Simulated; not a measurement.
Reaction (formal exchange of groups at the Sn–C bond): `N=[CH][SnH3]` + `O[SiH2][SiH2]CCl` → `O[SiH2][SiH2][SnH3]` + `N=CCCl`

Program: an electronic-structure code. Geometries: PBE0-D4/def2-TZVP. ΔE: electronic, gas phase. CCSD(T)/CBS adds triple-zeta CCSD(T) − MP2 to the extrapolated MP2 energy (def2 sets, frozen cores). Functionals use def2-TZVPP. Elements past krypton have def2 core potentials. For Sn outer-core shells are correlated without core-valence functions, which leaves a few kJ/mol of doubt a bond. Each species was taken in one conformer, which may not be the lowest.

(1) Is it downhill or uphill in electronic energy at CCSD(T)/CBS, and by how much? (An estimate is asked.)

(2) What do these levels give: revPBE-D4, BHLYP-D4, ωB97X-V, PBE, BHLYP, CCSD/CBS(def2)? (Best estimate.)

(3) What do rigid-rotor, harmonic-oscillator terms from PBE0-D4/def2-TZVP frequencies (298.15 K, 1 bar) make of the CCSD(T)/CBS value? (An estimate is asked.)

Largest T1 diagnostic among the species: 0.014.

## Answers

(1) The program gave: Downhill: ΔE = -62.2 kJ/mol.

(2) The program gave: revPBE-D4 -67.8, BHLYP-D4 -63.1, ωB97X-V -61.1, PBE -70.8, BHLYP -61.2, CCSD/CBS(def2) -61.5 kJ/mol.

(3) The program gave: ΔZPE = +6.0 kJ/mol, ΔH = -57.6 kJ/mol, ΔS = -17 J/(mol·K), ΔG = -52.6 kJ/mol. Modes under 50 cm⁻¹ make the entropy rough.

From BLYP to BHLYP (50 % exact exchange), in def2-TZVPP and without D4, ΔE moves by −4.0 kJ/mol. In def2-TZVPP, CCSD(T) changes the Hartree–Fock value by −3.9 kJ/mol (the triples alone add −0.7 kJ/mol) and MP2 changes it by −5.2 kJ/mol.

Wall-clock times of runs on species here (8 to 12 atoms): revPBE-D4/def2-TZVPP single point (4 runs), 1.3 to 2.5 s each; PBE0-D4/def2-TZVPP single point (4 runs), 2.3 to 4.6 s each; PBE0-D4/def2-TZVP relaxation (4 runs), 17 to 46 s each; PBE0-D4/def2-TZVP vibrational analysis (4 runs), 96 s to 2.4 min each. They ran on 2 to 4 threads of Arm Neoverse V1 or Intel Xeon 6975P-C (where recorded). Some hosts were shared, so the times are rough. The program was a development build.
